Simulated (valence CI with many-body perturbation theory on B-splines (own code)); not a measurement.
# E1 line list for Fl99+

Method: relativistic CI+MBPT: five valence electrons over a frozen Dirac-Fock core [Ne], a basis of 11 s, 11 p, 10 d, 8 f, 5 g, 2 h functions for each j, with the one-electron correlation potential Σ1, the two-electron term Σ2, the three-electron term Σ3, Breit, model QED; selected CI, second order for the rest, scaled by the run's own slope (own B-spline code, finite nucleus).

The last digits are not significant, and no measured levels were compared; by estimate large intervals hold to a few tenths of a per cent, small ones and those within an open d or f shell to about a per cent. Among the levels kept, up to 4000 cm⁻¹ of a level comes from second order outside the variational space, and about a tenth of that is noise between levels of different J, which matters for small intervals. The start configuration was taken from a lighter ion of the sequence.

Lines 51 to 100 of 541 in falling wavelength, among levels below 8277.1 eV, chosen from the strongest by gf and those to the six lowest levels. Wavelengths and rates use the calculated energies. Electric multipoles are in the length gauge, E1 and E2 with the static RPA response of the core. Weak lines are less certain than strong ones. Lines between different terms over intervals too small for the method are left out, as are lines whose strength nearly cancels. The highest levels of a list are the least certain.

Levels are named by their leading jj configuration (3d3/2^4 stands for four electrons in 3d with j = 3/2), which in mixed levels can hold well under half, so a name can repeat and another be missing. Letters in brackets count levels of one name in rising energy.

| λ vac (nm) | Upper | Lower | A (s⁻¹) | log gf | Branch % |
| --- | --- | --- | --- | --- | --- |
| 1.245 | (3s^2 3p1/2 3d5/2^2) J=7/2 | (3s^2 3p1/2 3p3/2 3d5/2) J=5/2 [b] | 5.33e+12 | 0.00 | 65.6 |
| 1.245 | (3s^2 3p1/2 3d5/2^2) J=5/2 | (3s^2 3p1/2 3p3/2 3d5/2) J=3/2 [b] | 2.06e+12 | -0.54 | 25.5 |
| 1.245 | (3s^2 3p3/2 3d3/2 3d5/2) J=9/2 [a] | (3s^2 3p3/2^2 3d3/2) J=7/2 | 6.25e+11 | -0.84 | 0.2 |
| 1.239 | (3s^2 3p1/2 3p3/2 3d5/2) J=5/2 [a] | (3s^2 3p1/2 3p3/2^2) J=5/2 | 1.80e+12 | -0.61 | 65.4 |
| 1.238 | (3s 3p1/2^2 3p3/2 3d5/2) J=3/2 [a] | (3s^2 3p1/2 3p3/2 3d3/2) J=3/2 [a] | 1.16e+12 | -0.97 | 7.3 |
| 1.236 | (3s^2 3p1/2 3d3/2 3d5/2) J=7/2 [a] | (3s^2 3p1/2 3p3/2 3d3/2) J=7/2 | 8.19e+11 | -0.82 | 10.3 |
| 1.234 | (3s 3p1/2 3p3/2^2 3d5/2) J=3/2 [b] | (3s 3p1/2 3p3/2^3) J=5/2 | 1.86e+12 | -0.77 | 2.6 |
| 1.233 | (3s^2 3p1/2 3d3/2 3d5/2) J=5/2 [c] | (3s^2 3p1/2 3p3/2 3d3/2) J=3/2 [c] | 3.60e+12 | -0.31 | 0.9 |
| 1.232 | (3s 3p1/2^2 3d5/2^2) J=9/2 | (3s 3p1/2^2 3p3/2 3d5/2) J=7/2 [a] | 3.97e+12 | -0.04 | 55.5 |
| 1.231 | (3s 3p1/2^2 3d5/2^2) J=7/2 | (3s^2 3p1/2 3d3/2 3d5/2) J=5/2 [a] | 2.08e+12 | -0.42 | 27.3 |
| 1.230 | (3s 3p1/2^2 3d5/2^2) J=3/2 | (3s 3p1/2^2 3p3/2 3d5/2) J=3/2 [b] | 1.05e+12 | -1.02 | 12.6 |
| 1.230 | (3s 3p1/2^2 3d3/2 3d5/2) J=3/2 [b] | (3s 3p1/2^2 3p3/2 3d3/2) J=1/2 [b] | 1.04e+12 | -1.02 | 24.4 |
| 1.227 | (3s 3p1/2^2 3d5/2^2) J=3/2 | (3s 3p1/2^2 3p3/2 3d5/2) J=1/2 | 1.60e+12 | -0.84 | 19.2 |
| 1.227 | (3s^2 3p1/2 3p3/2 3d5/2) J=3/2 [a] | (3s^2 3p1/2 3p3/2^2) J=3/2 | 2.36e+12 | -0.67 | 76.3 |
| 1.227 | (3s^2 3p3/2 3d3/2 3d5/2) J=5/2 [a] | (3s^2 3p3/2^2 3d3/2) J=5/2 | 1.70e+12 | -0.64 | 0.7 |
| 1.226 | (3s 3p1/2 3p3/2^2 3d5/2) J=3/2 [c] | (3s 3p1/2 3p3/2^3) J=1/2 | 1.06e+12 | -1.02 | 1.8 |
| 1.225 | (3s^2 3p1/2 3d5/2^2) J=5/2 | (3s^2 3p1/2 3p3/2 3d5/2) J=7/2 [b] | 1.01e+12 | -0.86 | 12.6 |
| 1.222 | (3s 3p1/2^2 3d3/2 3d5/2) J=5/2 [b] | (3s 3p1/2^2 3p3/2 3d3/2) J=3/2 [b] | 1.75e+12 | -0.63 | 42.2 |
| 1.220 | (3s^2 3p1/2 3p3/2 3d5/2) J=5/2 [a] | (3s^2 3p1/2 3p3/2^2) J=3/2 | 7.68e+11 | -0.99 | 27.9 |
| 1.219 | (3s^2 3p3/2 3d3/2 3d5/2) J=7/2 [b] | (3s^2 3p3/2^2 3d3/2) J=7/2 | 2.63e+12 | -0.33 | 1.3 |
| 1.219 | (3s 3p1/2^2 3p3/2 3d5/2) J=5/2 | (3s 3p1/2^2 3p3/2^2) J=5/2 | 2.56e+12 | -0.47 | 12.6 |
| 1.219 | (3s^2 3p3/2 3d3/2 3d5/2) J=3/2 [b] | (3s^2 3p3/2^2 3d3/2) J=3/2 [b] | 2.95e+12 | -0.58 | 1.2 |
| 1.219 | (3s^2 3p1/2 3d3/2 3d5/2) J=5/2 [a] | (3s^2 3p1/2 3p3/2 3d3/2) J=5/2 [a] | 7.20e+11 | -1.02 | 6.8 |
| 1.219 | (3s 3p1/2 3p3/2^2 3d5/2) J=5/2 [a] | (3s 3p1/2 3p3/2^3) J=3/2 [a] | 7.44e+11 | -1.00 | 1.4 |
| 1.217 | (3s 3p1/2^2 3d3/2 3d5/2) J=1/2 | (3s 3p1/2^2 3p3/2 3d3/2) J=1/2 [b] | 2.46e+12 | -0.96 | 55.2 |
| 1.216 | (3s^2 3p1/2^2 3d5/2) J=5/2 | (3s^2 3p1/2^2 3p3/2) J=3/2 | 3.76e+12 | -0.30 | 100.0 |
| 1.216 | (3s 3p1/2^2 3d3/2 3d5/2) J=7/2 [b] | (3s^2 3p1/2 3d3/2^2) J=5/2 | 1.58e+12 | -0.55 | 38.0 |
| 1.215 | (3s^2 3p1/2 3p3/2 3d5/2) J=3/2 [b] | (3s^2 3p1/2 3p3/2^2) J=1/2 | 3.64e+12 | -0.49 | 81.6 |
| 1.215 | (3s^2 3p1/2 3d3/2 3d5/2) J=7/2 [a] | (3s^2 3p1/2 3p3/2 3d3/2) J=5/2 [a] | 3.03e+12 | -0.27 | 38.1 |
| 1.214 | (3s^2 3p1/2 3d3/2 3d5/2) J=5/2 [b] | (3s^2 3p1/2 3p3/2 3d3/2) J=3/2 [b] | 2.95e+12 | -0.41 | 12.8 |
| 1.213 | (3s 3p1/2 3p3/2^2 3d5/2) J=1/2 [c] | (3s 3p1/2 3p3/2^3) J=1/2 | 2.56e+12 | -0.95 | 2.9 |
| 1.212 | (3s^2 3p1/2 3p3/2 3d5/2) J=1/2 | (3s^2 3p1/2 3p3/2^2) J=1/2 | 4.27e+12 | -0.73 | 79.7 |
| 1.211 | (3s^2 3p1/2 3d3/2 3d5/2) J=9/2 | (3s^2 3p1/2 3p3/2 3d3/2) J=7/2 | 3.79e+12 | -0.08 | 98.8 |
| 1.211 | (3s 3p1/2^2 3d3/2 3d5/2) J=7/2 [a] | (3s 3p1/2^2 3p3/2 3d3/2) J=5/2 [a] | 3.04e+12 | -0.27 | 82.0 |
| 1.210 | (3s^2 3p1/2 3p3/2 3d5/2) J=5/2 [b] | (3s^2 3p1/2 3p3/2^2) J=5/2 | 1.12e+12 | -0.83 | 15.6 |
| 1.210 | (3s^2 3p3/2 3d3/2 3d5/2) J=3/2 [c] | (3s^2 3p3/2^2 3d3/2) J=3/2 [b] | 1.15e+12 | -1.00 | 0.3 |
| 1.210 | (3s 3p1/2^2 3d5/2^2) J=5/2 | (3s 3p1/2^2 3p3/2 3d5/2) J=3/2 [a] | 8.38e+11 | -0.96 | 10.6 |
| 1.208 | (3s 3p1/2^2 3p3/2 3d5/2) J=1/2 | (3s 3p1/2^2 3p3/2^2) J=1/2 | 3.38e+12 | -0.83 | 73.0 |
| 1.208 | (3s 3p1/2^2 3d5/2^2) J=7/2 | (3s 3p1/2^2 3p3/2 3d5/2) J=7/2 [b] | 1.69e+12 | -0.53 | 22.2 |
| 1.208 | (3s^2 3p1/2 3d3/2 3d5/2) J=3/2 [a] | (3s^2 3p1/2 3p3/2 3d3/2) J=3/2 [b] | 2.02e+12 | -0.75 | 22.3 |
| 1.207 | (3s 3p1/2^2 3d3/2 3d5/2) J=5/2 [a] | (3s 3p1/2^2 3p3/2 3d3/2) J=3/2 [a] | 3.02e+12 | -0.40 | 78.7 |
| 1.206 | (3s 3p1/2 3p3/2^2 3d5/2) J=3/2 [d] | (3s 3p1/2 3p3/2^3) J=3/2 [b] | 4.17e+12 | -0.44 | 2.7 |
| 1.206 | (3s^2 3p1/2 3d3/2 3d5/2) J=3/2 [a] | (3s^2 3p1/2 3p3/2 3d3/2) J=1/2 [a] | 1.17e+12 | -0.99 | 12.9 |
| 1.205 | (3s 3p1/2^2 3p3/2 3d5/2) J=3/2 [b] | (3s 3p1/2^2 3p3/2^2) J=1/2 | 2.50e+12 | -0.66 | 5.8 |
| 1.205 | (3s^2 3p3/2 3d3/2 3d5/2) J=1/2 [b] | (3s^2 3p3/2^2 3d3/2) J=3/2 [b] | 3.61e+12 | -0.80 | 1.8 |
| 1.205 | (3s^2 3p1/2 3d3/2 3d5/2) J=3/2 [b] | (3s^2 3p1/2 3p3/2 3d3/2) J=1/2 [b] | 2.82e+12 | -0.61 | 0.7 |
| 1.205 | (3s 3p1/2 3p3/2^2 3d5/2) J=3/2 [a] | (3s 3p1/2 3p3/2^3) J=3/2 [a] | 3.41e+12 | -0.53 | 5.2 |
| 1.204 | (3s 3p1/2^2 3p3/2 3d5/2) J=7/2 [a] | (3s 3p1/2^2 3p3/2^2) J=5/2 | 4.12e+12 | -0.14 | 63.8 |
| 1.203 | (3s 3p1/2 3p3/2^2 3d5/2) J=5/2 [d] | (3s 3p1/2 3p3/2^3) J=5/2 | 3.90e+12 | -0.29 | 7.1 |
| 1.203 | (3s 3p1/2^2 3d3/2 3d5/2) J=3/2 [b] | (3s 3p1/2^2 3p3/2 3d3/2) J=3/2 [b] | 1.88e+12 | -0.79 | 44.0 |

A run of the calculation behind this took 2.8 min of wall time on one thread of Arm Neoverse V1. The host was shared with other jobs.
